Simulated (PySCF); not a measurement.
# How methods differ on the excitation energy of No

No [Rn] 5f14 7s2 (1S) → No [Rn] 5f14 7s1 7p1 (3P), as a difference of total energies. Computed with PySCF 2.14 in cc-pVDZ-X2C, with scalar relativity by spin-free X2C-1e. Correlated levels: valence: [Xe] 4f14 5d10 frozen; valence and next inner shell: [Kr] 4d10 4f14 frozen. The calculations carry no spin-orbit coupling.

| method | excitation energy (cm⁻¹) |
| --- | --- |
| UHF | 15224 |
| LDA | 25295 |
| PBE | 23526 |
| PBE0 | 22124 |
| r2SCAN | 21335 |
| M06 | 28101 |
| PW91 | 23615 |
| revPBE | 22692 |
| MP2 (valence) | 23858 |
| SCS-MP2 (valence) | 23688 |
| MP2 (valence and next inner shell) | 24027 |
| SCS-MP2 (valence and next inner shell) | 23838 |

A first-order spin-orbit estimate (lowest level to lowest level, LS coupling) adds -0.366 eV.

The basis was made for the ground configuration and has no added diffuse functions, so the excitation energy can come out too high.
